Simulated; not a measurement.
Results of a calculation; reference values are marked as such.
All-electron atom: the berkelium ion Bk21+ in [Xe] 4f14 5d8 (the NIST ground configuration). Level of theory: Dirac Kohn-Sham, relativistic LDA (MacDonald-Vosko exchange, VWN5 correlation), spin-unpolarised, spherical densities, finite nucleus; open shells fill j = l - 1/2 first; Fermi nuclear charge, rms radius 5.82 fm (estimated from 0.836 A^(1/3) + 0.57 fm) (a radial shooting solver on a logarithmic mesh with Libxc functionals).

Spin-orbit splittings of the eigenvalues, e(l+1/2) - e(l-1/2), with zeta = 2 splitting/(2l+1) and mean radii in bohr:

shell  occ.  splitting (eV)  zeta (eV)  <r> j=l-1/2  <r> j=l+1/2
2p        6            4913       3275      0.04200      0.05287
3p        6            1150      766.7       0.1276       0.1470
3d       10           227.7      91.07       0.1262       0.1319
4p        6           310.3      206.8       0.2912       0.3285
4d       10           56.57      22.63       0.3224       0.3332
4f       14           15.61      4.459       0.3160       0.3212
5p        6           85.61      57.07       0.6039       0.6703
5d        8           14.43      5.770       0.7109       0.7296
6p        0           31.30      20.86        1.098        1.188

Timing: the calculation behind this took 0.15 s on one thread (processor not recorded).
